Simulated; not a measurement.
Correlation energies from several functionals, in hartree. Species: Ca [Ar] 4s2; Ac3+ [Rn]. Calculated with a radial shooting solver on a logarithmic mesh with Libxc functionals: non-relativistic Kohn-Sham, exchange-only B88, spin-polarised, spherical densities, point nucleus. Every spin shell is full or empty, so the densities are truly spherical. Functionals are evaluated on that one density, not self-consistently.

| functional | Ca | Ac3+ |
|---|---|---|
| PW92 | -1.5751 | -9.1854 |
| VWN5 | -1.5821 | -9.2217 |
| Wigner | -1.0183 | -4.6731 |
| PBE | -0.77208 | -5.4244 |
| PBEsol | -0.89853 | -6.0642 |
| LYP | -0.83166 | -4.7389 |
| P86 | -0.88778 | -6.0960 |
| TPSS | -0.77763 | -5.4220 |
| revTPSS | -0.79760 | -5.4647 |
| SCAN | -0.77211 | -5.4468 |
| r2SCAN | -0.77948 | -5.4682 |
| B95 | -0.91024 | -6.7821 |
| Tao-Mo | -0.71539 | -5.3079 |

Cost: of two timed runs behind this, the shorter took 0.2 s of wall time and the longer 0.37 s, on one thread (processor not recorded).
